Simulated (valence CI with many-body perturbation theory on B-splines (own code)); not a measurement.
Results of a calculation; reference values are marked as such.
# Cf⁴⁷⁺: magnetic and hyperfine properties of the levels

Method: configuration interaction combined with many-body perturbation theory (CI+MBPT): five valence electrons over a frozen Dirac-Fock core [Kr] 4d10, a basis of 7 s, 7 p, 7 d, 7 f, 4 g, 2 h functions for each j, with the one-electron correlation potential Σ1 (screened to all orders), the two-electron term Σ2, the three-electron term Σ3, Breit, model QED; selected single and double excitations, second order for the rest, scaled by the run's own slope (own B-spline code, finite nucleus).

No measured spectrum was set against this ion. As an estimate, large intervals hold to a few tenths of a per cent, small ones and those within an open d or f shell to about a per cent. Among the levels kept, up to 920 cm⁻¹ of a level comes from second order outside the variational space, and about a tenth of that is noise between levels of different J, which matters for small intervals. Only levels of the ground parity were solved; by the run's estimate the other parity begins above the list, which can be wrong where configurations are misplaced.

A/g_I is the dipole constant over the nuclear g factor μ/I (μ in nuclear magnetons, uniformly magnetised nucleus), B/Q the quadrupole constant per barn. Both hold the static response of the core; the bare values leave it out. Large factors of s and p1/2 electrons are usually good to 5 to 10 %; those of open d and f shells near neutrality can be off by tens of per cent, and small factors of p3/2, d and f electrons come from cancelling terms and can be off by a factor of two or in sign, in half-filled shells by more. B is blank for J = 1/2, where it vanishes, and for nearly pure S terms. Energies count from the lowest level.

Levels are named by their leading jj configuration (3d3/2^4 stands for four electrons in 3d with j = 3/2), which in mixed levels can hold well under half, so a name can repeat and another be missing. Letters in brackets count levels of one name in rising energy.

```tsv
Level	E (eV)	g	A/g_I (MHz)	A/g_I bare	B/Q (MHz/b)	B/Q bare
(4f5/2^5) J=5/2	0.000	0.736	17000	16300	-16600	-15200
(4f5/2^4 4f7/2) J=7/2 [a]	15.798	0.965	11600	11700	-13800	-12700
(4f5/2^4 4f7/2) J=5/2 [a]	17.302	0.909	13600	13600	-9770	-8800
(4f5/2^4 4f7/2) J=3/2 [a]	18.194	0.841	16100	16000	-4810	-4260
(4f5/2^4 4f7/2) J=1/2	20.028	-0.104	38100	34600		
(4f5/2^4 4f7/2) J=15/2	21.223	0.992	11900	12200	3840	3120
(4f5/2^4 4f7/2) J=9/2 [a]	21.580	1.006	11300	11600	-7270	-6740
(4f5/2^4 4f7/2) J=11/2 [a]	23.221	1.004	11600	12000	-1880	-1860
(4f5/2^4 4f7/2) J=13/2	23.907	0.996	11800	12200	-1610	-1700
(4f5/2^4 4f7/2) J=7/2 [b]	25.007	1.090	9630	10300	670	556
(4f5/2^4 4f7/2) J=9/2 [b]	27.785	1.097	9770	10500	11100	10000
(4f5/2^4 4f7/2) J=5/2 [b]	29.995	1.278	5690	7070	1700	1440
(4f5/2^4 4f7/2) J=11/2 [b]	31.073	1.126	9490	10400	20600	18500
(4f5/2^4 4f7/2) J=3/2 [b]	32.653	1.536	-1130	1060	8850	7930
(4f5/2^3 4f7/2^2) J=9/2 [a]	35.779	1.015	10100	10300	-10400	-9480
(4f5/2^3 4f7/2^2) J=5/2 [a]	36.493	0.906	13900	13900	-11500	-10500
(4f5/2^3 4f7/2^2) J=15/2 [a]	37.522	1.061	10300	10800	-2990	-3000
(4f5/2^3 4f7/2^2) J=3/2 [a]	37.831	0.747	17000	16300	170	88.1
(4f5/2^3 4f7/2^2) J=11/2 [a]	37.900	1.036	10200	10500	-7600	-6980
(4f5/2^3 4f7/2^2) J=1/2 [a]	38.601	0.223	34800	33000		
(4f5/2^3 4f7/2^2) J=7/2 [a]	38.602	1.024	9570	9760	520	476
(4f5/2^3 4f7/2^2) J=13/2 [a]	38.658	1.049	10300	10800	-5970	-5560
(4f5/2^3 4f7/2^2) J=17/2 [a]	39.594	1.016	11000	11300	10700	9490
(4f5/2^3 4f7/2^2) J=7/2 [b]	41.091	1.022	11600	12000	458	395
(4f5/2^3 4f7/2^2) J=5/2 [b]	41.516	1.127	7220	7790	2070	1920
(4f5/2^3 4f7/2^2) J=9/2 [b]	41.993	1.075	9300	9790	9490	8500
(4f5/2^4 4f7/2) J=7/2 [c]	42.444	1.283	5960	7410	16600	14900
(4f5/2^3 4f7/2^2) J=15/2 [b]	42.674	1.001	11300	11600	1810	1620
(4f5/2^3 4f7/2^2) J=9/2 [c]	42.959	1.033	10700	11100	-1090	-1030
(4f5/2^3 4f7/2^2) J=19/2	43.025	1.029	10900	11300	16000	14300
(4f5/2^3 4f7/2^2) J=21/2	43.315	1.033	11000	11400	21400	19100
(4f5/2^3 4f7/2^2) J=3/2 [b]	43.351	1.534	-4700	-3010	7410	6670
(4f5/2^3 4f7/2^2) J=11/2 [b]	43.830	1.033	11000	11400	-1190	-1150
(4f5/2^3 4f7/2^2) J=17/2 [b]	43.919	0.999	11700	12000	-297	-262
(4f5/2^3 4f7/2^2) J=13/2 [b]	44.099	0.996	11900	12300	-2070	-1860
(4f5/2^3 4f7/2^2) J=13/2 [c]	44.576	1.023	10900	11300	1770	1560
(4f5/2^3 4f7/2^2) J=11/2 [c]	45.675	1.098	8930	9530	19000	17100
(4f5/2^3 4f7/2^2) J=9/2 [d]	45.695	1.059	10500	11000	1670	1480
(4f5/2^3 4f7/2^2) J=5/2 [c]	45.750	0.845	15600	15400	7610	6830
(4f5/2^3 4f7/2^2) J=15/2 [c]	47.459	1.070	9920	10500	6780	5900
```

Time and hardware: the run behind this took 5.1 min on one thread of Intel Xeon at 2.3 GHz. The host was shared with other jobs, which can slow a run.
